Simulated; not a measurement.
Reactions of C2H5ClOSi, SMILES `C=C[SiH](O)Cl`.

Calculated with an electronic-structure code (gas phase, PBE0-D4/def2-TZVP geometries, no zero-point term in ΔE). CCSD(T)/CBS adds triple-zeta CCSD(T) − MP2 to the extrapolated MP2 energy (def2 sets, frozen cores). This one scheme is used for every species. DFT in def2-TZVPP. B3LYP here is the variant with VWN-RPA as its local correlation; programs differ in this. def2 core potentials past Kr. For Ge, Se, Sn outer-core shells are correlated without core-valence functions, which leaves a few kJ/mol of doubt a bond. Scalar relativity is left out up to krypton. One conformer a species, not always the lowest.

| reaction | CCSD(T)/CBS(def2) (kJ/mol) |
| --- | --- |
| `C=C[SiH](O)Cl` + `[OH][GeH2][C]1=CN1` → `O[SiH](Cl)C1=CN1` + `C=[CH][GeH2][OH]` | -3 |
| `C=C[SiH](O)Cl` + `C[SiH2][GeH2][OH]` → `C=C[SiH](O)[GeH2][OH]` + `C[SiH2]Cl` | 11 |
| `C=C[SiH](O)Cl` + `C=[CH][SnH2][Cl]` → `C=C[Si](O)(Cl)Cl` + `C=[CH][SnH3]` | -7 |
| `C=C[SiH](O)Cl` + `CBC` → `CB[SiH](O)Cl` + `C=CC` | ? |
| `C=C[SiH](O)Cl` + `FC1O[SiH2]1` → `C=C[SiH2]Cl` + `O[Si@H]1O[C@H]1F` | -9 |
| `C=C[SiH](O)Cl` + `C[SiH](C)O[SiH3]` → `C=C[Si](O)(Cl)O[SiH3]` + `C[SiH2]C` | ? |
| `C=C[SiH](O)Cl` + `O[SiH](O)O` → `O[SiH](Cl)[Si](O)(O)O` + `C=C` | 25 |
| `C=C[SiH](O)Cl` + `[GeH3][Se][GeH3]` → `O[SiH](Cl)[GeH3]` + `C=C[Se][GeH3]` | 101 |
| `C=C[SiH](O)Cl` + `N[Si]Cl` → `C=C[SiH](N)Cl` + `O[Si]Cl` | 7 |
| `C=C[SiH](O)Cl` + `CO[SiH]` → `C=C[SiH2]O` + `CO[Si]Cl` | ? |

(1) Fill in the missing values. (An estimate is asked.)

Largest T1 diagnostic: 0.015, for `CO[SiH]`.

## Answers

(1) The calculation gave: `C=C[SiH](O)Cl` + `CBC` → `CB[SiH](O)Cl` + `C=CC`: +69.5 kJ/mol; `C=C[SiH](O)Cl` + `C[SiH](C)O[SiH3]` → `C=C[Si](O)(Cl)O[SiH3]` + `C[SiH2]C`: -17.8 kJ/mol; `C=C[SiH](O)Cl` + `CO[SiH]` → `C=C[SiH2]O` + `CO[Si]Cl`: -43.3 kJ/mol.

Wall times of runs on species here (4 to 15 atoms): PBE0-D4/def2-TZVPP single point (31 runs), 0.5 to 12 s each on 2 to 4 threads, plus one NVIDIA H100 GPU for 5 of the runs; PBE0-D4/def2-TZVP vibrational analysis (22 runs), 12 s to 5.6 min each on 2 to 4 threads, plus one NVIDIA H100 GPU for one of the runs. They ran on various AMD EPYC, Arm Neoverse and Intel Xeon processors (where recorded). Some hosts and some GPUs were shared, and the program was a development build.
